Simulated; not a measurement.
Mc I, configuration [Rn] 5f14 6d10 7s2 7p3 (a chosen configuration; the ground configuration is not known).

Method: scalar-relativistic Kohn-Sham, PBE, spin-polarised, spherical densities, finite nucleus; open shells are filled with parallel spins first (spin-orbit coupling, left out, can overturn this in heavy ions); Fermi nuclear charge, rms radius 6.1 fm (estimated from 0.836 A^(1/3) + 0.57 fm); computed with a radial shooting solver on a logarithmic mesh with Libxc functionals.

Energy parts (eV):
total: -1372177.14
kinetic: 1862099.29
electron-nucleus: -3697846.40
Hartree: 483125.29
exchange-correlation: -19555.31

Orbitals (lengths in bohr, moments of r in powers of bohr; r(90%) holds 90 % of the orbital's charge):
| orbital | occ. | eigenvalue (eV) | r(90%) |
|---|---|---|---|
| 1s up | 1 | -206853.2 | 0.0179 |
| 1s down | 1 | -206853.2 | 0.0179 |
| 2s up | 1 | -42694.21 | 0.0621 |
| 2s down | 1 | -42694.20 | 0.0621 |
| 2p up | 3 | -31418.98 | 0.0662 |
| 2p down | 3 | -31418.96 | 0.0662 |
| 3s up | 1 | -11523.51 | 0.152 |
| 3s down | 1 | -11523.50 | 0.152 |
| 3p up | 3 | -8527.685 | 0.170 |
| 3p down | 3 | -8527.673 | 0.170 |
| 3d up | 5 | -6811.525 | 0.162 |
| 3d down | 5 | -6811.515 | 0.162 |
| 4s up | 1 | -3341.239 | 0.313 |
| 4s down | 1 | -3341.223 | 0.313 |
| 4p up | 3 | -2373.282 | 0.357 |
| 4p down | 3 | -2373.266 | 0.357 |
| 4d up | 5 | -1721.240 | 0.377 |
| 4d down | 5 | -1721.223 | 0.377 |
| 4f up | 7 | -1129.885 | 0.368 |
| 4f down | 7 | -1129.869 | 0.368 |
| 5s up | 1 | -893.9177 | 0.603 |
| 5s down | 1 | -893.8876 | 0.603 |
| 5p up | 3 | -569.6080 | 0.707 |
| 5p down | 3 | -569.5809 | 0.707 |
| 5d up | 5 | -329.5875 | 0.808 |
| 5d down | 5 | -329.5525 | 0.808 |
| 6s up | 1 | -176.2358 | 1.21 |
| 6s down | 1 | -176.1550 | 1.21 |
| 5f up | 7 | -111.7421 | 0.980 |
| 5f down | 7 | -111.6931 | 0.980 |
| 6p up | 3 | -85.6751 | 1.53 |
| 6p down | 3 | -85.6076 | 1.53 |
| 6d up | 5 | -21.6677 | 2.19 |
| 6d down | 5 | -21.3212 | 2.15 |
| 7s up | 1 | -18.7578 | 2.99 |
| 7s down | 1 | -17.6558 | 2.94 |
| 7p up | 3 | -4.7905 | 4.84 |
| 7p down | 0 | -3.0785 | 4.89 |

The highest occupied level is 7p up at -4.790 eV. The electron density at the nucleus is 5.385e+07 e/bohr^3 (large components only). Spin moment in Bohr magnetons: 3. Summed over all electrons, <r^2> = 94.79 bohr^2, which gives a Langevin (diamagnetic) susceptibility term of -75.1 x 10^-6 cm^3/mol. The spin density at the nucleus is -174.9 e/bohr^3 (1s -4.7, 2s 2.4, 3s 1.3, 4s 0.2, 5s 1.3, 6s 2.7, 7s -178.2). The density falls to 0.001 e/bohr^3 at r = 4.88 bohr.

Time and hardware: the calculation behind this took 3 s on one thread (processor not recorded).
